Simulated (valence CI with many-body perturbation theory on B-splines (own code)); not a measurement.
**Hyperfine factors and g values of Fm⁵¹⁺**

Calculated by valence CI with perturbative core correlation (CI+MBPT): three valence electrons over a frozen Dirac-Fock core [Kr] 4d10, a basis of 8 s, 8 p, 9 d, 9 f, 6 g, 3 h, 2 i functions for each j, with the one-electron correlation potential Σ1 (screened to all orders), the two-electron term Σ2, the three-electron term Σ3, Breit, model QED; selected single and double excitations, second order for the rest, scaled by the run's own slope (own B-spline code, finite nucleus).

No measured spectrum was set against this ion. As an estimate, large intervals hold to a few tenths of a per cent, small ones and those within an open d or f shell to about a per cent. Core correlation moves these levels by up to 8100 cm⁻¹, and in measured spectra 5 to 20 % of such shifts remained as error; rates that hang on mixing are uncertain with them. Only levels of the ground parity were solved; by the run's estimate the other parity begins above the list, which can be wrong where configurations are misplaced.

A/g_I is the dipole constant over the nuclear g factor μ/I (μ in nuclear magnetons, uniformly magnetised nucleus), B/Q the quadrupole constant per barn. Both hold the static response of the core; the bare values leave it out. Large factors of s and p1/2 electrons are usually good to 5 to 10 %; those of open d and f shells near neutrality can be off by tens of per cent, and small factors of p3/2, d and f electrons come from cancelling terms and can be off by a factor of two or in sign, in half-filled shells by more. B is blank for J = 1/2, where it vanishes, and for nearly pure S terms. Energies count from the lowest level.

Levels are named by their leading jj configuration (3d3/2^4 stands for four electrons in 3d with j = 3/2), which in mixed levels can hold well under half, so a name can repeat and another be missing. Letters in brackets count levels of one name in rising energy.

```tsv
Level	E (eV)	g	A/g_I (MHz)	A/g_I bare	B/Q (MHz/b)	B/Q bare
(4f5/2^3) J=9/2	0.000	0.812	18400	18100	2080	1920
(4f5/2^3) J=3/2	8.314	0.799	18600	18200	-1080	-986
(4f5/2^3) J=5/2	13.683	0.802	18500	18100	1500	1390
(4f5/2^2 4f7/2) J=11/2 [a]	21.665	0.975	13700	13900	6180	5550
(4f5/2^2 4f7/2) J=9/2 [a]	26.006	0.991	13700	14000	-5960	-5470
(4f5/2^2 4f7/2) J=13/2	28.925	1.000	13400	13800	20200	18300
(4f5/2^2 4f7/2) J=5/2 [a]	29.166	0.993	12900	13100	-12200	-11200
(4f5/2^2 4f7/2) J=3/2 [a]	29.473	1.264	6040	7320	-6910	-6430
(4f5/2^2 4f7/2) J=7/2 [a]	29.593	0.987	13700	14000	-14000	-12800
(4f5/2^2 4f7/2) J=15/2	32.845	1.017	13200	13600	34500	31300
(4f5/2^2 4f7/2) J=7/2 [b]	33.364	1.061	10900	11400	6360	5660
(4f5/2^2 4f7/2) J=1/2	35.854	0.231	39000	37100		
(4f5/2^2 4f7/2) J=5/2 [b]	35.887	1.087	11000	11700	13400	12300
(4f5/2^2 4f7/2) J=3/2 [b]	35.990	1.042	12600	13200	4600	4280
(4f5/2^2 4f7/2) J=11/2 [b]	36.217	1.035	12200	12700	13400	11900
(4f5/2^2 4f7/2) J=9/2 [b]	39.126	1.065	11300	11900	14700	13200
(4f5/2 4f7/2^2) J=13/2 [a]	46.839	1.045	11200	11600	14100	12700
(4f5/2^2 4f7/2) J=7/2 [c]	50.984	1.204	7520	8560	20900	18900
(4f5/2 4f7/2^2) J=9/2 [a]	51.103	1.069	11300	11900	-9220	-8330
(4f5/2 4f7/2^2) J=15/2	52.141	1.073	10900	11500	25200	22800
(4f5/2 4f7/2^2) J=11/2 [a]	52.427	1.090	9940	10500	2510	2090
(4f5/2 4f7/2^2) J=7/2 [a]	52.939	1.098	10300	11000	-4220	-3850
(4f5/2 4f7/2^2) J=3/2 [a]	53.784	1.281	3610	4700	-2440	-2140
(4f5/2 4f7/2^2) J=5/2 [a]	56.285	1.169	8000	8860	-14700	-13400
(4f5/2 4f7/2^2) J=9/2 [b]	56.630	1.094	9470	9980	9570	8640
(4f5/2 4f7/2^2) J=1/2	58.441	0.415	31000	29500		
(4f5/2 4f7/2^2) J=11/2 [b]	58.503	1.085	10900	11600	4160	3740
(4f5/2 4f7/2^2) J=13/2 [b]	59.268	1.049	11700	12200	17600	16100
(4f5/2 4f7/2^2) J=17/2	60.265	1.051	11500	11900	46800	42600
(4f5/2 4f7/2^2) J=3/2 [b]	60.847	1.000	13200	13500	12100	10900
(4f5/2 4f7/2^2) J=5/2 [b]	62.399	0.976	14600	14900	-999	-791
(4f5/2 4f7/2^2) J=7/2 [b]	65.261	1.146	6390	6870	33400	30400
(4f5/2 4f7/2^2) J=9/2 [c]	67.451	1.074	11500	12100	7640	7040
(4f5/2 4f7/2^2) J=7/2 [c]	70.194	1.055	12500	13100	8970	8180
(4f7/2^3) J=15/2	73.892	1.094	9370	9860	21600	19600
(4f7/2^3) J=9/2	77.661	1.112	9230	9830	-8500	-7630
(4f5/2 4f7/2^2) J=5/2 [c]	78.772	1.027	13800	14400	26600	24100
(4f7/2^3) J=11/2	80.530	1.118	9060	9690	4020	3660
(4f7/2^3) J=3/2	80.878	1.101	9200	9730	-14600	-13100
(4f7/2^3) J=5/2	91.891	0.977	12200	12200	28000	25300
```

The run behind this took 94 s (wall time) on one thread of Intel Xeon at 2.3 GHz. The host was shared with other jobs.
